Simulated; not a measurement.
Consider the substitution at a C–Si bond: `C=C([SiH3])[SeH]` + HCl → `C=C(Cl)[SeH]` + SiH₄.

Gas-phase electronic energies from the program, PBE0-D4/def2-TZVP geometries. CCSD(T)/CBS is the MP2 limit (def2-TZVPP, def2-QZVPP) plus CCSD(T) − MP2 in def2-TZVPP, frozen cores. This one scheme is used for every species. DFT in def2-TZVPP. B3LYP here is the variant with VWN-RPA as its local correlation; programs differ in this. For Se outer-core shells are correlated without core-valence functions, which leaves a few kJ/mol of doubt a bond. Scalar relativity is left out up to krypton. Each species was taken in one conformer, which may not be the lowest.

`C=C([SiH3])[SeH]`:

```xyz
10

C     1.151    0.580    1.091
C     0.067    0.447    0.328
Si   -0.250   -1.067   -0.711
Se   -1.287    1.790    0.360
H     1.900   -0.205    1.123
H     1.338    1.454    1.709
H    -0.515   -0.653   -2.115
H    -1.444   -1.793   -0.210
H     0.944   -1.950   -0.661
H    -1.903    1.397   -0.915
```

HCl:

```xyz
2

Cl    0.489   -0.325    0.253
H    -0.489    0.325   -0.253
```

`C=C(Cl)[SeH]`:

Cartesian coordinates in Å:
```
C -0.470 -0.604 -0.904
C 0.183 0.179 -0.058
Cl 1.759 0.780 -0.424
Se -0.610 0.797 1.556
H -1.439 -1.005 -0.639
H -0.051 -0.854 -1.871
H 0.628 0.706 2.340
```

SiH₄:

Cartesian coordinates in Å:
```
Si 0.000 0.000 0.000
H -0.641 0.501 -1.242
H 0.199 1.129 0.943
H 1.314 -0.606 -0.331
H -0.872 -1.023 0.630
```

```tsv
level	ΔE (eV)
r2SCAN-D4	0.64
r2SCAN	0.63
PBE0	0.63
B3LYP	0.60
CCSD(T)/def2-TZVPP	0.71
MP2/def2-QZVPP	0.71
SCS-MP2/def2-QZVPP	0.68
CCSD/CBS(def2)	0.72
```

Q: What does CCSD(T)/CBS give? (An estimate is asked.)

A: the program gave: +0.71 eV. The listed levels differ from it by -0.07, -0.08, -0.08, -0.11, 0.00, 0.00, -0.03, 0.01 eV.

Largest T1 diagnostic among the species: 0.011.

From PBE to PBE0 (25 % exact exchange), in def2-TZVPP and without D4, ΔE moves by +0.05 eV. The D4 term adds +0.05 eV with B3LYP and +0.03 eV with PBE0; it sums over pairs of atoms, weighted by their polarisabilities, and B3LYP, whose exchange is more repulsive, gets the larger term.

CCSD(T)/CBS has its own doubt, a few kJ/mol and more with outer-core shells, so smaller differences from it don't rank the levels.

Wall-clock times of runs on species here (2 to 10 atoms): PBE0-D4/def2-TZVPP single point (4 runs), 0.2 to 6 s each on 2 to 4 threads; r2SCAN-D4/def2-TZVPP single point (4 runs), 0.6 to 7 s each on 2 to 4 threads; CCSD(T)/def2-QZVPP single point (2 runs), 0.95 to 12 s each on 2 threads; PBE0-D4/def2-TZVP relaxation (4 runs), 0.65 to 40 s each on 2 to 4 threads; MP2/def2-QZVPP single point (2 runs), 31 to 36 s each on 2 to 4 threads; CCSD(T)/def2-TZVPP single point (4 runs), 0.25 s to 2.8 min each on 2 to 4 threads. The processor was Arm Neoverse V1 (where recorded). Some hosts were shared, and the program was a development build.
